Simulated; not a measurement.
Results at the PBE0-D4/def2-TZVP geometry: HOMO energy (B3LYP/def2-TZVPP) -7.88 eV; LUMO energy (PBE0/def2-TZVPP) 0.59 eV; size of the dipole moment (PBE/def2-TZVPP) 1.73 D.

Each molecule was computed in one conformer, which needn't be the lowest.

**Question.** Which molecule gave them?
A. `O=C[NH][SnH2][OH]`
B. `CCCBN`
C. `CNB(C)C`
D. `C#C[SiH2]CN`

**Answer.** B. The others give `CNB(C)C`: -7.15, 0.89, 1.37; `O=C[NH][SnH2][OH]`: -7.67, -0.41, 3.29; `C#C[SiH2]CN`: -6.71, -0.10, 1.63.

B3LYP here is the variant with VWN-RPA as its local correlation; programs differ in this.

Wall time of a run on species here: PBE0-D4/def2-TZVP vibrational analysis, 3.6 min. It ran on 4 threads of Arm Neoverse V2. Shared host; development build.
